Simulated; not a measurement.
A set of 12 reactions (hydrogenolysis), with CCSD(T)/CBS values in kJ/mol:

```tsv
reaction	ΔE
`F[SiH2]C[TeH]` + H₂ → H₂Te + `C[SiH2]F`	-50.2
`[OH][SnH2][NH][SiH3]` + H₂ → `[OH][SnH3]` + `N[SiH3]`	8.0
`CB(N)Cl` + H₂ → `NBCl` + CH₄	-20.2
`[SiH3][O][SbH2]` + H₂ → `[SbH3]` + `O[SiH3]`	-10.3
`CC[SiH2]O` + H₂ → `C[SiH2]O` + CH₄	-79.2
`FC[SiH2]Br` + H₂ → `[SiH3]Br` + `CF`	-35.9
`C[O][SnH3]` + H₂ → `[SnH4]` + CH₃OH	-1.0
`CCCCCl` + H₂ → `CCCCl` + CH₄	-67.2
`O=C[CH2][ZnH]` + H₂ → `[ZnH2]` + `CC=O`	-12.7
`CBC1=CB1` + H₂ → `BC` + `B1C=C1`	36.7
`FC1CC1` + H₂ → `C1CC1` + H–F	-107.3
`BN/C(C)=C\F` + H₂ → `C/C=C\F` + `BN`	-60.6
```

Gas-phase electronic energies from the program, PBE0-D4/def2-TZVP geometries. CCSD(T)/CBS is the MP2 limit (def2-TZVPP, def2-QZVPP) plus CCSD(T) − MP2 in def2-TZVPP, frozen cores. This one scheme is used for every species. Double bonds are as drawn, so ΔE can hold a change between cis and trans. DFT in def2-TZVPP. B3LYP here is the variant with VWN-RPA as its local correlation; programs differ in this. Elements past krypton have def2 core potentials. For Br, Sb, Sn, Te outer-core shells are correlated without core-valence functions, which leaves a few kJ/mol of doubt a bond. Scalar relativity is left out up to krypton. Each species was taken in one conformer, which may not be the lowest.

Give the mean, mean absolute and largest difference (level minus CCSD(T)/CBS, kJ/mol) for: PBE-D4, r2SCAN-D4, B2PLYP, PBE0, B3LYP, HF/def2-TZVPP, MP2/def2-TZVPP, CCSD/def2-TZVPP, CCSD(T)/def2-TZVPP, HF/def2-QZVPP, MP2/def2-QZVPP, SCS-MP2/def2-QZVPP, MP2/CBS(def2), CCSD/CBS(def2). (Best estimate.)

The calculation gave: 
```tsv
level	mean	mean absolute	largest
PBE-D4	2.4	6.6	16.3
r2SCAN-D4	1.2	6.0	16.7
B2PLYP	-6.0	7.2	-13.3
PBE0	-8.1	9.6	-21.1
B3LYP	-10.3	12.4	-22.1
HF/def2-TZVPP	-23.6	24.3	-37.0
MP2/def2-TZVPP	1.5	2.8	6.8
CCSD/def2-TZVPP	-8.3	8.4	-14.2
CCSD(T)/def2-TZVPP	-3.5	3.9	-9.1
HF/def2-QZVPP	-22.9	23.6	-36.4
MP2/def2-QZVPP	3.7	4.8	9.2
SCS-MP2/def2-QZVPP	-0.7	1.9	4.6
MP2/CBS(def2)	5.0	6.1	10.6
CCSD/CBS(def2)	-4.9	4.9	-6.8
```

The largest T1 diagnostic in the set is 0.016, for `[ZnH2]` (customary mark 0.02).

CCSD(T)/CBS is a level of theory with its own doubt, and the functionals carry their triple-zeta basis error, so these figures describe this set and don't rank the functionals.

Wall times of runs on species here (2 to 14 atoms): PBE0-D4/def2-TZVPP single point (35 runs), 0.05 to 4.2 s each on 2 to 4 threads; PBE-D4/def2-TZVPP single point (35 runs), 0.1 to 4.2 s each on 2 to 4 threads; CCSD(T)/def2-TZVPP single point (33 runs), 0.1 s to 7.6 min each on 2 to 4 threads, plus one NVIDIA H100 GPU for 2 of the runs; PBE0-D4/def2-TZVP relaxation (35 runs), 0.15 to 77 s each on 2 to 4 threads; MP2/def2-QZVPP single point (16 runs), 4.3 to 34 s each on 2 to 4 threads; PBE0-D4/def2-TZVP vibrational analysis (30 runs), 0.15 s to 3.3 min each on 2 to 4 threads. They ran on various AMD EPYC, Arm Neoverse and Intel Xeon processors (where recorded). Some hosts and some GPUs were shared with other jobs. The program was a development build.
